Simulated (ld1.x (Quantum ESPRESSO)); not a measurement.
## Pseudopotential generation for Ga (Z = 31): RRKJ, LDA (PZ), scalar-relativistic.

ld1.x (Quantum ESPRESSO) 7.5 was run on this input:

```
&input
   title='Ga', zed=31., rel=1, dft='PZ', iswitch=3,
   config='[Ar] 3d10 4s1.5 4p1.5',
   nld=3, rlderiv=2.25, eminld=-3.0, emaxld=5.0, deld=0.02
 /
 &inputp
   pseudotype=2, tm=.false., rho0=0.02, lloc=0,
   nlcc=.true., new_core_ps=.true., rcore=0.40,
   file_pseudopw='Ga.UPF', file_wfcaegen='ae.wfc', file_wfcncgen='nc.wfc', file_beta='beta', file_chi='chi'
 /
3
4P  2  1   1.50   0.00  2.05  2.05  0.0
3D  3  2  10.00   0.00  0.75  0.75  0.0
4S  1  0   1.50   0.00  1.55  1.55  0.0
 &test
   configts(1)='3d10 4s1.5 4p1.5'
 /
```

Command:

```bash
ld1.x < Ga.in > Ga.out
```

Resulting log (shortened: banner, matrices, multipoles, cross overlaps and the repeated all-electron block are left out):

```
Program LD1 v.7.5
     --------------------------- All-electron run ----------------------------

     Ga
     scalar relativistic calculation

     atomic number is 31.00
     dft =PZ   lsd =0 sic =0 latt =0  beta=0.20 tr2=1.0E-14
     Exchange-correlation= PZ
                           (   1   1   0   0   0   0   0)
     mesh =1205 r(mesh) = 101.09016 a.u. xmin = -7.00 dx = 0.01250
     1 Ry =  13.60569312 eV, c = 137.03599908

     n l     nl                  e(Ry)          e(Ha)          e(eV)
     1 0     1S 1( 2.00)      -750.5452      -375.2726    -10211.6881
     2 0     2S 1( 2.00)       -92.6831       -46.3415     -1261.0177
     2 1     2P 1( 6.00)       -80.7874       -40.3937     -1099.1687
     3 0     3S 1( 2.00)       -10.9085        -5.4543      -148.4182
     3 1     3P 1( 6.00)        -7.3235        -3.6617       -99.6408
     3 2     3D 1(10.00)        -1.4967        -0.7483       -20.3634
     4 0     4S 1( 1.50)        -0.7168        -0.3584        -9.7521
     4 1     4P 1( 1.50)        -0.2305        -0.1153        -3.1368

     final scf error:  7.0E-15 reached in  24 iterations

     Etot =   -3881.996589 Ry,   -1940.998295 Ha,  -52817.254299 eV

     Ekin =    3946.474701 Ry,    1973.237350 Ha,   53694.523699 eV
     Encl =   -9359.096448 Ry,   -4679.548224 Ha, -127336.994176 eV
     Eh   =    1675.761799 Ry,     837.880900 Ha,   22799.900787 eV
     Exc  =    -145.136642 Ry,     -72.568321 Ha,   -1974.684608 eV

     normalization and overlap integrals

     s(1S/1S) =  1.000000  <r> =   0.0487  <r2> =    0.0032  r(max) =   0.0319
     s(2S/2S) =  1.000000  <r> =   0.2182  <r2> =    0.0562  r(max) =   0.1833
     s(2P/2P) =  1.000000  <r> =   0.1909  <r2> =    0.0447  r(max) =   0.1464
     s(3S/3S) =  1.000000  <r> =   0.6531  <r2> =    0.4929  r(max) =   0.5647
     s(3P/3P) =  1.000000  <r> =   0.6799  <r2> =    0.5458  r(max) =   0.5647
     s(3D/3D) =  1.000000  <r> =   0.8092  <r2> =    0.8586  r(max) =   0.5305
     s(4S/4S) =  1.000000  <r> =   2.3028  <r2> =    6.1650  r(max) =   1.8748
     s(4P/4P) =  1.000000  <r> =   3.2681  <r2> =   12.8207  r(max) =   2.4683

     ------------------------ End of All-electron run ------------------------

     --------------------- Generating NC pseudopotential ---------------------

      Generating local pot.: lloc=0, matching radius rcloc =   1.5500

      Computing core charge for nlcc:

       r > 0.40 : true rho core
      Core charge pseudized with two Bessel functions
      Integrated core pseudo-charge :  10.51

      Wfc   4P  rcut= 2.046  Estimated cut-off energy=       40.99 Ry
      This function has    0 nodes for 0 < r <    2.046

      Wfc   3D  rcut= 0.753  Estimated cut-off energy=      409.47 Ry
      This function has    0 nodes for 0 < r <    0.753

     ------------------- End of pseudopotential generation -------------------

     Computing logarithmic derivative in   2.24742
     Computing logarithmic derivative in   2.24742
     Computing the partial wave expansion
       no projector for channel:   0
     R is outside the sphere for l=    1 j= 0.00
     R is outside the sphere for l=    2 j= 0.00

     ---------------------- Testing the pseudopotential ----------------------

     Ga
     scalar relativistic calculation

     atomic number is 31.00   valence charge is 13.00
     dft =PZ   lsd =0 sic =0 latt =0  beta=0.20 tr2=1.0E-14
     mesh =1205 r(mesh) = 101.09016 xmin = -7.00 dx = 0.01250

     n l     nl             e AE (Ry)        e PS (Ry)    De AE-PS (Ry)
     3 2     3D   1(10.00)       -1.49668       -1.49668        0.00000
     1 0     4S   1( 1.50)       -0.71677       -0.71677        0.00000
     2 1     4P   1( 1.50)       -0.23055       -0.23055        0.00000

     eps = 1.0E-15  iter = 18

     Etot =   -3881.996589 Ry,   -1940.998295 Ha,  -52817.254299 eV
     Etotps =  -182.860329 Ry,     -91.430164 Ha,   -2487.941519 eV

     Ekin =     235.788241 Ry,     117.894120 Ha,    3208.062444 eV
     Encl =    -239.552169 Ry,    -119.776084 Ha,   -3259.273298 eV
     Ehrt =     143.177384 Ry,      71.588692 Ha,    1948.027552 eV
     Ecxc =     -56.214921 Ry,     -28.107460 Ha,    -764.842957 eV
     (Ecc =     -26.535642 Ry,     -13.267821 Ha,    -361.035801 eV)
     Epseu=    -266.058864 Ry,    -133.029432 Ha,   -3619.915261 eV

     ---------------------- End of pseudopotential test ----------------------
```

Generation and configuration tests took about 1.3 s on one core of a shared server CPU.
